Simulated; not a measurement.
Results of a calculation; reference values are marked as such.
Question: Species: At IV. Configuration: [Hg] 6p2 (the NIST ground configuration). Level of theory: scalar-relativistic Kohn-Sham, TASK exchange with Perdew-Wang LDA correlation, spin-unpolarised, spherical densities, finite nucleus; meta-GGA in the generalised Kohn-Sham scheme; Fermi nuclear charge, rms radius 5.5391 fm (a radial shooting solver on a logarithmic mesh with Libxc functionals). Some entries of the table are withheld. Estimate them.

orbital,occ.,eigenvalue (Ry),<1/r> (bohr^-1)
1s,2,-7056.765,107.2
2s,2,-1284.242,25.22
2p,6,-1092.971,21.85
3s,2,-316.1619,9.344
3p,6,-261.7300,8.375
3d,10,-208.4671,7.830
4s,2,-76.80484,4.041
4p,6,-58.89070,3.615
4d,10,(1),3.257
4f,14,(2),2.884
5s,2,-16.38070,1.742
5p,6,-11.15140,1.500
5d,10,-5.25763,1.183
6s,2,-3.59861,(3)
6p,2,-2.37750,0.5814

Answer: 
(1) 4d eigenvalue (Ry): -38.82008
(2) 4f eigenvalue (Ry): -16.81192
(3) 6s <1/r> (bohr^-1): 0.7046

Time and hardware: the calculation behind this took 0.21 s of wall time on one thread (processor not recorded).
